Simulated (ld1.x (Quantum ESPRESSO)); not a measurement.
## rhodium (Rh): PAW pseudisation with LDA (PZ), scalar-relativistic reference atom.

ld1.x (Quantum ESPRESSO) 7.5 input, shortened:

```
&input
   title='Rh', zed=45., rel=1, dft='PZ', iswitch=3,
   config='[Kr] 4d8.5 5s0.5 5p0'
 /
 &inputp
   pseudotype=3, lpaw=.true., tm=.true., lloc=-1, rcloc=1.80,
   nlcc=.true., new_core_ps=.true.,
   which_augfun='PSQ', rmatch_augfun_nc=.true.
 /
6
4S  1  0   2.00   0.00  1.35  1.70  0.0
5S  2  0   0.50   0.00  1.35  1.70  0.0
4P  2  1   6.00   0.00  1.50  2.10  0.0
5P  3  1   0.00   0.00  1.50  2.10  0.0
4D  3  2   8.50   0.00  1.85  2.25  0.0
4D  3  2   0.00   0.65  1.85  2.25  0.0
 &test
   configts(1)='4s2 4p6 4d8.5 5s0.5 5p0'
 /
```

All-electron outer shells of the reference configuration (LDA (PZ), scalar-relativistic, ld1.x):

| shell | level (eV) | outermost node (bohr) | outermost maximum (bohr) |
| --- | --- | --- | --- |
| 3p | -480.88 | 0.15 | 0.34 |
| 3d | -299.32 | – | 0.29 |
| 4s | -80.97 | 0.47 | 0.88 |
| 4p | -49.01 | 0.47 | 0.94 |
| 4d | -4.94 | 0.46 | 1.15 |
| 5s | -4.12 | 1.19 | 2.67 |
| 5p | -0.73 | 1.36 | 3.93 |

(1) Does this generation succeed?

Answers

(1) No. ld1.x (Quantum ESPRESSO) 7.5 stopped with "new_paw_hamiltonian: negative rho": the spherical valence density built from the smooth waves and the augmentation charge turned negative at some radius.

Run time: the run behind this lasted 0.18 s of wall time on one thread (processor not recorded).
